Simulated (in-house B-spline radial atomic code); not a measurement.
Inner levels of americium as electrons are removed. A shift is the extra binding of the orbital against the neutral atom ([Rn] 5f5/2(6) 5f7/2(1) 7s2). The density at the nucleus is averaged over the nuclear charge. Computed with a radial B-spline atomic code at the basis-set limit: Dirac-Hartree-Fock, jj configuration that fills j = l - 1/2 first, finite nuclei.

A number in brackets counts the electrons of a j subshell.

```tsv
ion	configuration	shift of 1s1/2 (eV)	radius of 1s1/2 (bohr)	Σ<r²> (bohr²)
Am85+	[He] 2s2 2p6	9130.01	0.013001	0.025497
Am86+	[He] 2s2 2p1/2(2) 2p3/2(3)	9735.89	0.012996	0.021909
Am87+	[He] 2s2 2p1/2(2) 2p3/2(2)	?	?	?
Am88+	[He] 2s2 2p1/2(2) 2p3/2(1)	?	?	?
Am89+	[He] 2s2 2p1/2(2)	11582.8	0.01298	0.011564
Am90+	[He] 2s2 2p1/2(1)	12390.5	0.012968	0.0092438
Am91+	[He] 2s2	13206.6	0.012956	0.0069808
Am92+	[He] 2s1	13860.6	0.012955	0.0037029
Am93+	1s2	?	?	?
Am94+	1s1	16544.2	0.012881	0.0002337
```

Q: Fill in the row of Am87+.

A: shift of 1s1/2 (eV): 10346.6; radius of 1s1/2 (bohr): 0.012991; Σ<r²> (bohr²): 0.018392.

Q: Fill in the row of Am88+.

A: shift of 1s1/2 (eV): 10962.3; radius of 1s1/2 (bohr): 0.012985; Σ<r²> (bohr²): 0.014945.

Q: Fill in the row of Am93+.

A: shift of 1s1/2 (eV): 14518.8; radius of 1s1/2 (bohr): 0.012949; Σ<r²> (bohr²): 0.0004725.

Time and hardware: 11 timed runs behind this took 0.1 to 1.8 s of wall time each (median 0.15 s), on one thread (processor not recorded).
